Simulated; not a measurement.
The numbers below are computed, except where a source is named.
B2+, 3 electrons, occupied as 1s1 2s1 2p1 (not the ground configuration).

Code: a radial shooting solver on a logarithmic mesh with Libxc functionals. Model: Dirac Kohn-Sham, XLYP, spin-unpolarised, spherical densities, finite nucleus; open shells fill j = l - 1/2 first; Fermi nuclear charge, rms radius 2.406 fm.

Energy parts (eV):
part                    energy
total                 -433.223
kinetic                432.145
electron-nucleus      -934.393
Hartree                125.819
exchange-correlation   -56.795

Orbitals (lengths in bohr, moments of r in powers of bohr):
1s1/2: occ. 1; eigenvalue (eV) -253.8480; <r^4> 0.04242; small-component weight 3.21e-04
2s1/2: occ. 1; eigenvalue (eV) -37.0356; <r^4> 11.21; small-component weight 5.24e-05
2p1/2: occ. 1; eigenvalue (eV) -31.6406; <r^4> 9.811; small-component weight 4.92e-05
2p3/2: occ. 0; eigenvalue (eV) -31.6277; <r^4> 9.825; small-component weight 4.91e-05

The highest occupied level is 2p1/2 at -31.641 eV. Summed over all electrons, <r^2> = 4.872 bohr^2, which gives a Langevin (diamagnetic) susceptibility term of -3.86 x 10^-6 cm^3/mol. The electron density at the nucleus is 42.44 e/bohr^3. The density falls to 0.001 e/bohr^3 at r = 2.91 bohr.

Timing: the run behind this took 0.08 s of wall time on one thread (processor not recorded).
